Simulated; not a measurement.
The gradient vanishes at this geometry of trisilane.

```xyz
11

Si     1.8211     0.7160    -0.0429
Si     0.1794    -0.9593    -0.1254
Si    -1.9526    -0.0129     0.1346
H      3.1776     0.1445    -0.1965
H      1.5880     1.6939    -1.1298
H      1.7440     1.4231     1.2555
H      0.4207    -1.9458     0.9558
H      0.2548    -1.6663    -1.4272
H     -2.1973     0.9661    -0.9487
H     -2.0281     0.6904     1.4351
H     -3.0078    -1.0497     0.0896
```
Charge 0, spin multiplicity 1.

Task: A frequency calculation with frozen-core MP2/def2-TZVP, restricted as run follows. What does it show?

Result: Minimum. Vibrational wavenumbers (cm⁻¹): 88, 93, 107, 319, 396, 424 (the lowest ones).
